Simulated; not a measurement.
Reaction (substitution at a C–N bond): `BN/C(C)=C\F` + HBr → `C/C(Br)=C\F` + `BN`

Computed with an electronic-structure code on PBE0-D4/def2-TZVP structures; ΔE is electronic, products minus reactants. CBS: MP2 limit from def2 TZ/QZ plus the TZ coupled-cluster correction, frozen cores. This one scheme is used for every species. Double bonds are as drawn, so ΔE can hold a change between cis and trans. DFT in def2-TZVPP. B3LYP here is the variant with VWN-RPA as its local correlation; programs differ in this. For Br outer-core shells are correlated without core-valence functions, which leaves a few kJ/mol of doubt a bond. Scalar relativity is left out up to krypton. Each species was taken in one conformer, which may not be the lowest.

`BN/C(C)=C\F`:

```xyz
13

B     1.118   -0.941   -1.411
N     0.285    0.115   -1.038
C    -0.313    0.367    0.197
C    -0.074   -0.580    1.318
C    -1.084    1.438    0.365
F    -1.302    2.298   -0.650
H     1.520   -0.956   -2.536
H     1.408   -1.789   -0.624
H     0.059    0.817   -1.728
H     0.991   -0.649    1.552
H    -0.605   -0.248    2.210
H    -0.416   -1.585    1.062
H    -1.586    1.713    1.281
```

HBr:

Z-matrix (Å, degrees):
```
Br
H 1 1.420
```

`C/C(Br)=C\F`:

Z-matrix (Å, degrees):
```
C
C 1 1.483
H 1 1.093 2 110.7
H 1 1.093 2 110.7 3 -119.2
H 1 1.091 2 110.1 3 120.4
Br 2 1.890 1 116.6 3 59.6
C 2 1.323 1 126.5 3 -120.4
F 7 1.338 2 120.9 1 -0.0
H 7 1.082 2 125.7 1 180.0
```

`BN`:

Z-matrix (Å, degrees):
```
B
N 1 1.385
H 1 1.197 2 119.0
H 1 1.197 2 119.0 3 -180.0
H 2 1.006 1 123.2 3 -0.0
H 2 1.006 1 123.2 3 180.0
```

| level | ΔE (kJ/mol) |
| --- | --- |
| B3LYP | 13.4 |
| MP2/def2-TZVPP | 8.0 |
| MP2/def2-QZVPP | 8.6 |
| SCS-MP2/def2-QZVPP | 8.2 |

Problem. What does CCSD(T)/CBS give? (Estimate.)

Solution. Computed: +13.8 kJ/mol. The listed levels differ from it by -0.4, -5.8, -5.2, -5.6 kJ/mol.

Largest T1 diagnostic among the species: 0.013.

In def2-TZVPP, CCSD(T) changes the Hartree–Fock value by −3.1 kJ/mol (the triples alone add −0.8 kJ/mol) and MP2 changes it by −8.4 kJ/mol.

CCSD(T)/CBS has its own doubt, a few kJ/mol and more with outer-core shells, so smaller differences from it don't rank the levels.

Wall-clock times of runs on species here (2 to 13 atoms): PBE0-D4/def2-TZVPP single point (4 runs), 0.5 to 2.9 s each on 2 to 4 threads; PBE0-D4/def2-TZVP vibrational analysis (3 runs), 3.5 s to 2.5 min each on 2 to 4 threads; CCSD(T)/def2-QZVPP single point (2 runs), 6.5 to 18 s each on 2 threads; PBE0-D4/def2-TZVP relaxation (4 runs), 2.5 to 25 s each on 2 to 4 threads; MP2/def2-QZVPP single point (2 runs), 24 to 29 s each on 4 threads; CCSD(T)/def2-TZVPP single point (4 runs), 0.89 s to 4.8 min each on 2 to 4 threads. They ran on various AMD EPYC and Arm Neoverse processors (where recorded). Some hosts were shared, so the times are rough. The program was a development build.
